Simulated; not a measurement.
All-electron atom: the boron ion B+ in [He] 2s2.

All-electron calculation, non-relativistic Kohn-Sham, MS2 meta-GGA, spin-polarised, spherical densities, point nucleus; meta-GGA in the generalised Kohn-Sham scheme. Program: a radial shooting solver on a logarithmic mesh with Libxc functionals.

Energy parts (eV):
part                     energy
total                  -662.644
kinetic                 660.338
electron-nucleus      -1486.767
Hartree                 261.959
exchange-correlation    -98.174

Orbitals (lengths in bohr, moments of r in powers of bohr; r(max) is where P^2 peaks; r(90%) holds 90 % of the orbital's charge):
orbital,occ.,eigenvalue (eV),r(max),r(90%),<r^2>
1s,2,-195.8502,0.2106,0.588,0.1455
2s,2,-19.8868,1.457,2.77,3.736

The highest occupied level is 2s at -19.887 eV. The density falls to 0.001 e/bohr^3 at r = 3.32 bohr.

Empty levels of this run are not shown, since the potential may be unsettled where no density lies.

The run behind this took 0.09 s of wall time on one thread (processor not recorded).
